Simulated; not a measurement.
Ideal-gas functions of `O[Si]([SiH3])(Cl)Cl` at 800 K and 1 bar, from a frequency run at PBE0-D4/def2-TZVP.

Molar mass 147.11 g/mol, point group Cs (symmetry number 1), electronic degeneracy 1, moments of inertia 283.61, 320.112, 425.969 u Å². Harmonic wavenumbers (cm⁻¹, unscaled): 96, 98, 121, 185, 189, 241, 296, 399, 503, 516, 562, 586, 817, 864, 930, 933, 952, 2229, 2245, 2247, 3897.

Use S(trans) = R[1.5 ln M + 2.5 ln T − 1.1517]; rotational temperatures θ = 24.2544 K / I; S(rot) = R[ln(√π/σ · √(T³/θAθBθC)) + 1.5]; for each mode x = 1.438777 ν̃/T, S = R[x/(eˣ − 1) − ln(1 − e⁻ˣ)] and H = RT x/(eˣ − 1); 1 cm⁻¹ = 0.0119627 kJ/mol; R = 8.31446 J/(mol·K).

By hand: the entropy, in J/(mol·K).

Translation 191.6. Rotation: θ = 0.0855, 0.0758, 0.0569 K, giving 133.5. Vibration, mode by mode: 22.93, 22.76, 21.01, 17.50, 17.33, 15.33, 13.65, 11.25, 9.43, 9.23, 8.57, 8.25, 5.82, 5.44, 4.94, 4.92, 4.79, 0.77, 0.75, 0.75, 0.06, in all 205.5. Electronic 0.0. Sum 530.6 J/(mol·K).

By hand: H − E and G − E in kJ/mol, counted from the electronic energy.

Zero-point energy ½ × 18906 × 0.0119627 = 113.1; thermal vibration 74.8; translation, rotation and pV give 4 RT = 26.6. H − E = 214.5 kJ/mol, and G − E = 214.5 − 800 × 530.6/1000 = -210.0 kJ/mol.

Vibration gives 39 % of the entropy, 66.7 J/(mol·K) of it from the modes under 150 cm⁻¹: soft modes count most, and the harmonic formula is weakest for them. The sum counts one conformer and one mirror image; others add a mixing term.

Wall times of runs on this molecule (9 atoms): PBE0-D4/def2-TZVP relaxation, 23 s; PBE0-D4/def2-TZVP vibrational analysis, 1.8 min. They ran on 4 threads of Intel Xeon at 2.6 GHz. The hosts were shared with other jobs. The program was a development build.
